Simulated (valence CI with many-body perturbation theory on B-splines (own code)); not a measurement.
## Which ion has this spectrum?

A relativistic CI+MBPT calculation for an atom or ion with 5 electrons gives these levels (× 10³ cm⁻¹):

```
  J  Parity       E     g
1/2     odd    0.00  0.54
1/2    even  4097.4  1.90
3/2     odd   68090  1.26
3/2    even   70875  1.57
5/2    even   71185  1.24
3/2    even   72288  0.93
1/2    even   72325  1.27
3/2     odd   76421  1.26
5/2    even  139176  1.38
1/2    even  140690  1.87
3/2    even  140705  1.13
3/2     odd  143765  1.40
5/2     odd  143879  1.11
1/2     odd  144742  0.54
```

The energies are calculated, and their last digits are not significant.

(1) Which is it?
A. Mt104+
B. Rf99+
C. Hs103+
D. Sg101+

Answers

(1) D. Sg101+, ground level (2s^2 2p1/2) J=1/2.

Timing: the run behind this took 2.3 min on one thread of Intel Xeon Platinum 8375C (Ice Lake). The host was shared with other jobs, which can slow a run.
